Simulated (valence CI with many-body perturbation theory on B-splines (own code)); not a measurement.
Mc LXXIV: one-electron terms

Computed by configuration interaction combined with many-body perturbation theory (CI+MBPT): six valence electrons over a frozen Dirac-Fock core [Kr], radial functions for each j: 7 s, 7 p, 8 d, 6 f, 4 g, 1 h, with the one-electron correlation potential Σ1 (screened to all orders), the two-electron term Σ2, the three-electron term Σ3, Breit, model QED; selected single and double excitations, second order for the rest, scaled by the run's own slope (own B-spline code, finite nucleus).

No measured spectrum was set against this ion. As an estimate, large intervals hold to a few tenths of a per cent, small ones and those within an open d or f shell to about a per cent. Among the levels kept, up to 480 cm⁻¹ of a level comes from second order outside the variational space, and about a tenth of that is noise between levels of different J, which matters for small intervals. The list stops below the first excitations out of the core. Only levels of the ground parity were solved; by the run's estimate the other parity begins above the list, which can be wrong where configurations are misplaced. The start configuration was taken from a lighter ion of the sequence.

These are the spectroscopic orbitals of the CI (the correlating ones are not listed), shaped by the core and the other valence electrons. h is the expectation value of the core's Dirac-Fock operator, without the valence repulsion; Σ1 is computed up to l = 3 at one energy for each symmetry, that of its lowest orbital but kept below the first core excitation, so for empty shells it is not the orbital's own correlation shift; Breit and QED include the response of the core, and the two lowest orbitals of each symmetry also the frequency dependence of Breit exchange, which makes a step in that column.

| Orbital | h (hartree) | Σ1 (cm⁻¹) | Breit (cm⁻¹) | QED (cm⁻¹) | ⟨r⟩ (bohr) |
| --- | --- | --- | --- | --- | --- |
| 5s1/2 | -171.22 | -14401 | 40982 | 26995 | 0.3576 |
| 6s1/2 | -112.24 | -5771 | 21412 | 14557 | 0.5462 |
| 7s1/2 | -79.267 | -3031 | 12356 | 8649 | 0.7762 |
| 5p1/2 | -167.03 | -15832 | 61876 | 6684 | 0.3550 |
| 6p1/2 | -109.94 | -6544 | 33180 | 3656 | 0.5461 |
| 7p1/2 | -77.883 | -3476 | 18943 | 2189 | 0.7787 |
| 5p3/2 | -148.71 | -10329 | 24412 | 6705 | 0.4024 |
| 6p3/2 | -100.04 | -4685 | 13769 | 3831 | 0.6025 |
| 7p3/2 | -71.914 | -2602 | 10055 | 2353 | 0.8452 |
| 4d3/2 | -233.43 | -27303 | 55913 | -2457 | 0.2233 |
| 5d3/2 | -142.61 | -13303 | 25161 | -740 | 0.3915 |
| 6d3/2 | -96.644 | -6282 | 13828 | -355 | 0.5993 |
| 4d5/2 | -226.47 | -24401 | 35594 | 301 | 0.2319 |
| 5d5/2 | -139.32 | -12830 | 16542 | 457 | 0.4019 |
| 6d5/2 | -94.817 | -5981 | 9277 | 294 | 0.6118 |
| 4f5/2 | -212.71 | -50938 | 23986 | -3814 | 0.2058 |
| 5f5/2 | -133.17 | -13103 | 10535 | -1493 | 0.3825 |
| 4f7/2 | -210.44 | -39679 | 10978 | -2266 | 0.2097 |
| 5f7/2 | -132.06 | -11913 | 4922 | -795 | 0.3867 |
| 5g7/2 | -127.41 |  | 1036 | -764 | 0.3508 |
| 5g9/2 | -126.94 |  | -625 | -436 | 0.3531 |

Among the shells of the start configuration 4d6, Σ1 is largest in size for 4d3/2, where it is 0.053 % of h.

Lowest root of each symmetry, sizes in configuration state functions:

```
J  Parity  Roots  Reference  Variational  Second order  Change by selected CI (cm⁻¹)  Change by second order (cm⁻¹)
0    even      3         76        20675        258244                        -19900                            -29
1    even      3        168        31583        763616                        -16537                            -84
2    even      4        273        32122       1178376                        -17586                           -230
3    even      4        300        30165       1440985                        -15708                           -326
4    even      4        321        30890       1538536                        -16501                           -341
5    even      2        272        29479       1474571                        -16559                           -376
6    even      2        232        29755       1305090                        -16495                           -219
```

Run time: the calculation behind this took 10 min on one thread of Intel Xeon at 2.3 GHz. The host was shared, so the time is rough.
